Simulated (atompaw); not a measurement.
## Plane-wave convergence, PAW (atompaw) potential for Np

atompaw 4.2.0.5 input, output lines left out:

```
Np 93
GGA-PBE scalarrelativistic loggrid 2001 logderivrange -7 5 301
7 7 6 5 0 0
7 0 0
7 1 0
6 2 1
5 3 4
0 0 0
c
c
c
c
c
v
v
c
c
c
c
v
v
c
c
c
v
c
v
3
3.00 2.30 2.20 2.10
n
n
y
-0.35
n
y
-0.75
n
custom rrkj gramschmidtortho sinc
bessel
1.70
3.00
2.45
3.00
2.50
3.00
3.00
3.00
```

The pseudo-atom Hamiltonian at the reference potential is diagonalised in spherical Bessel functions j_l(qr) that vanish at 20 bohr, with q² up to the cutoff. All-electron valence levels (Ry): 6s -4.6509, 7s -1.1148, 6p -2.7382, 7p -0.7519, 6d -1.0519, 5f -1.2866.

Question: How do the lowest levels (Ry) of each channel move with the cutoff, and are there ghosts?

Answer:

```csv
cutoff (Ry),s #1,s #2,p #1,p #2,p #3,d #1,f #1,Σ f·Δε (mRy)
8,-4.6297,-1.1147,-2.7166,-0.6979,-0.3188,-0.9870,-1.1164,917.5
10,-4.6445,-1.1148,-2.7294,-0.7194,-0.3269,-1.0348,-1.2516,222.6
12,-4.6483,-1.1148,-2.7362,-0.7412,-0.3354,-1.0480,-1.2811,43.4
15,-4.6494,-1.1148,-2.7379,-0.7512,-0.3397,-1.0512,-1.2864,6.7
18,-4.6501,-1.1149,-2.7379,-0.7513,-0.3398,-1.0518,-1.2864,4.5
21,-4.6503,-1.1149,-2.7380,-0.7516,-0.3398,-1.0518,-1.2865,2.7
25,-4.6505,-1.1149,-2.7382,-0.7519,-0.3399,-1.0519,-1.2866,1.0
30,-4.6507,-1.1149,-2.7382,-0.7519,-0.3399,-1.0519,-1.2866,0.7
35,-4.6507,-1.1149,-2.7382,-0.7519,-0.3399,-1.0519,-1.2866,0.5
40,-4.6507,-1.1149,-2.7382,-0.7519,-0.3399,-1.0519,-1.2866,0.4
400,-4.6509,-1.1149,-2.7382,-0.7519,-0.3399,-1.0519,-1.2866,0.0
```

Result: no extra level below or beside the all-electron valence levels (s, p, d, f tested); 10 mRy is reached at 15 Ry and 1 mRy at 30 Ry.

Cost: the atompaw run behind this took 9.2 s of wall time on one thread (processor not recorded).
